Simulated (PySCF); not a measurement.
Compound: C7H11N.
Cartesian coordinates in Å at the GFN2-xTB level; atoms count from 1:
```
atom  x, y, z in Å
H1     2.742    1.536    1.311
N2     2.085    1.326    0.563
C3     1.909    0.109    0.316
C4     0.983   -0.337   -0.759
C5     0.089    0.728   -1.416
C6    -1.162   -0.067   -1.014
C7    -1.762    0.344    0.338
C8    -0.867   -0.686    1.048
C9    -0.277   -1.112   -0.306
H10    2.403   -0.719    0.851
H11    1.563   -0.919   -1.482
H12    0.179    1.704   -0.945
H13    0.237    0.829   -2.488
H14   -1.857   -0.323   -1.810
H15   -2.826    0.136    0.428
H16   -1.579    1.381    0.614
H17   -0.149   -0.265    1.749
H18   -1.420   -1.481    1.545
H19   -0.300   -2.175   -0.535
```

Four sets of settings were typed for PySCF runs (density fitting) on one GFN2-xTB geometry. Runs with no stated cap are allowed at least 80 cycles.

Question: One run ended without self-consistency. Which?
A. X3LYP/def2-SVPD, energy threshold 0.01 Eh, fitting basis cc-pvdz-ri, at most 62 cycles
B. PBE0/def2-SVP, at most 2 cycles, start guess random
C. PBE0/def2-SVPD
D. PBE0/MINI, grid level 0, at most 65 cycles

Answer: B. The cap of 2 cycles ended the SCF with an orbital gradient of 1.2e+01, before the energy threshold of 1e-09 Eh and the gradient threshold (its square root) were both met. Raise the cap, and go back to the default start guess. Its energy and orbitals aren't self-consistent and shouldn't be used.

The end of its output:
```
start from random orthonormal orbitals
final grid: 148544 points
cycle   1  E = -272.3040811305  dE = -2.070e+02  |g| = 1.087e+01  |ddm| = 1.860e+03
cycle   2  E = -192.0482038893  dE =  8.026e+01  |g| = 1.234e+01  |ddm| = 1.688e+02
SCF not converged, last energy = -192.0482038893
```

The others met their thresholds:

| settings | basis functions | SCF cycles | E (Eh) | HOMO (eV) | LUMO (eV) | dipole (D) |
| --- | --- | --- | --- | --- | --- | --- |
| X3LYP/def2-SVPD, energy threshold 0.01 Eh, fitting basis cc-pvdz-ri, at most 62 cycles | 248 | 4 | -327.6634 | -7.05 | -0.28 | 1.59 |
| PBE0/MINI, grid level 0, at most 65 cycles | 51 | 9 | -325.0527 | -8.26 | -1.15 | 1.72 |
| PBE0/def2-SVPD | 248 | 14 | -327.4341 | -7.22 | -0.08 | 1.75 |

The row «X3LYP/def2-SVPD, energy threshold 0.01 Eh, fitting basis cc-pvdz-ri, at most 62 cycles» carries the error of a grid, fitting basis or threshold typed as a poor one on purpose, so its figures aren't the species' properties at that level. The row «PBE0/MINI, grid level 0, at most 65 cycles» carries the error of a grid, fitting basis or threshold typed as a poor one on purpose, so its figures aren't the species' properties at that level. Cycle counts include a coarse-grid stage where the run had one.

Cost: 4 timed runs behind this (inputs of 19 atoms; 1 unconverged or failed) lasted 5.8 to 48 s of wall time each, on one thread of Arm Neoverse V1. Among them: PBE0/MINI indirect spin-spin coupling, 6.2 s; TDDFT PBE0/def2-SVPD, 48 s. Each time covers all that its run computed. The hosts were shared with other jobs.
